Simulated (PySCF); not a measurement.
Family: strange bonding at carbon and silicon. Isolated molecules, 0 K electronic values unless said otherwise. Each species was relaxed from one start; no search for lower structures was made at this level. Strings in code marks are SMILES.

The vertical ionisation energy (Delta-SCF) from two functionals at the same geometries (B3LYP-D3(BJ)/def2-SVP), both in PySCF: PBE-D3(BJ)/def2-SVP and ωB97X-D3(BJ)/def2-SVP. Delta-SCF ions had no search for a lower state. 

```tsv
species	PBE-D3(BJ)/def2-SVP (eV)	ωB97X-D3(BJ)/def2-SVP (eV)
[1.1.1]propellane `C1C23CC12C3`	9.64	9.73
diboryne with two imidazolylidenes `[B-](#[B-]c1[nH]cc[nH+]1)c1[nH]cc[nH+]1`	4.82	4.69
twistane `C1CC2CC3CCC2CC13`	8.78	9.71
```

Over these rows, drawn at random from the members with no instability flagged (it was tested for open shells, ions and some series alone), PBE minus ωB97X-D3(BJ): mean -0.30 eV, from -0.93 eV to +0.13 eV.
